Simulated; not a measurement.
A made-up structure of C2H4BCl, singlet:

B1  (-0.324, 0.979, -0.267)
C2  (-0.232, -0.342, -0.266)
C3  (0.588, -0.640, 0.567)
Cl4  (-1.222, -1.486, -1.381)
H5  (-1.054, 1.245, -1.010)
H6  (0.371, 1.737, 0.513)
H7  (0.670, -1.566, 0.585)
H8  (1.202, 0.073, 1.259)
(Å)

It is relaxed with PBE-D4/def2-SVP and then PBE0-D4/def2-TZVP. Atoms count as bonded within 1.22 times the sum of their covalent radii (H–H: 0.88 Å). The end point is not checked to be a true minimum.

Question: Does its bonding change? (Judge from chemistry; the calculation decides.)

Answer: The calculation gives: No: no bond forms or breaks.

Where it ends: The first stage lowers the energy by 4.24 eV in 6 steps. It ends as C₂H₄BCl ([BH2][C]([CH2])[Cl]):
B1  (-0.434, 1.174, -0.368)
C2  (-0.203, -0.340, -0.236)
C3  (0.671, -0.845, 0.639)
Cl4  (-1.104, -1.430, -1.254)
H5  (-1.214, 1.625, -1.148)
H6  (0.202, 1.890, 0.348)
H7  (0.851, -1.909, 0.749)
H8  (1.230, -0.165, 1.271)
(Å)

Labels in which every atom is bracketed show which atoms are joined, not bond orders.

For scale, one of the runs: PBE0-D4/def2-TZVP relaxation, 154 basis functions, launched by `dft run in.yaml --threads 2 --pin off --events-out ev --progress --plain --max-ram 4352MiB`. The run took about 22 s on 2 CPU threads of an Intel Xeon 6975P-C (shared host).
